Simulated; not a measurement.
All-electron atom: Ra XII in [Xe] 4f14 5d9.

Calculated with a radial shooting solver on a logarithmic mesh with Libxc functionals: non-relativistic Kohn-Sham, LDA (Slater exchange, Perdew-Wang correlation), spin-unpolarised, spherical densities, point nucleus; relativity is left out, which matters for an element this heavy.

Energy parts (eV):
total: -627436.91
kinetic: 627261.68
electron-nucleus: -1477765.46
Hartree: 233686.22
exchange-correlation: -10619.36

Orbitals (lengths in bohr, moments of r in powers of bohr; <r^-3> diverges for s and p1/2; r(90%) holds 90 % of the orbital's charge):
orbital,occ.,eigenvalue (eV),<r^-3>,r(90%),<r^4>,<r>
1s,2,-91662.97,-,0.0306,3.929e-07,0.01720
2s,2,-15860.68,-,0.110,0.00006197,0.07210
2p,6,-15327.88,24470,0.0980,0.00003849,0.06082
3s,2,-4036.962,-,0.262,0.002026,0.1802
3p,6,-3778.293,5477,0.254,0.001766,0.1711
3d,10,-3293.653,991.1,0.229,0.001140,0.1485
4s,2,-1093.764,-,0.553,0.04084,0.3882
4p,6,-976.6281,1378,0.560,0.04250,0.3886
4d,10,-758.5693,226.8,0.572,0.04563,0.3871
4f,14,-458.4827,56.17,0.590,0.05146,0.3796
5s,2,-343.2600,-,1.14,0.7446,0.8100
5p,6,-299.1954,318.9,1.20,0.9080,0.8467
5d,9,-222.6475,43.79,1.36,1.464,0.9426

The highest occupied level is 5d at -222.65 eV. Virial ratio -V/T = 2.00028. The electron density at the nucleus is 4.903e+05 e/bohr^3.

Run time: the calculation behind this took 0.11 s (wall time) on one thread (processor not recorded).
